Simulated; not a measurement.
Species: Te3+. Configuration: [Kr] 4d10 5s2 5p1 (the NIST ground configuration). Method: Dirac Kohn-Sham, PBE, spin-unpolarised, spherical densities, point nucleus; open shells are shared between the two j in proportion to 2j + 1; computed with a radial shooting solver on a logarithmic mesh with Libxc functionals.

Unscreened Slater integrals over Kohn-Sham orbitals (hartree). Large and small components are both included.

F0(5p3/2,5p3/2): 0.39941
F2(5p3/2,5p3/2): 0.21762
F0(5p3/2,5p1/2): 0.40564
G2(5p3/2,5p1/2): 0.22011
F0(5p3/2,5s1/2): 0.42862
G1(5p3/2,5s1/2): 0.28406
F0(5p3/2,4d5/2): 0.49595
F2(5p3/2,4d5/2): 0.14257
G1(5p3/2,4d5/2): 0.046215
G3(5p3/2,4d5/2): 0.042860
F0(5p1/2,5p1/2): 0.41230
F0(5p1/2,5s1/2): 0.43695
G1(5p1/2,5s1/2): 0.29720
F0(5p1/2,4d5/2): 0.51014
G3(5p1/2,4d5/2): 0.047577
F0(5s1/2,5s1/2): 0.46823
F0(5s1/2,4d5/2): 0.56845
G2(5s1/2,4d5/2): 0.075680
F0(4d5/2,4d5/2): 0.93179
F2(4d5/2,4d5/2): 0.47102
F4(4d5/2,4d5/2): 0.31193

Cost: the calculation behind this took 0.15 s of wall time on one thread (processor not recorded).
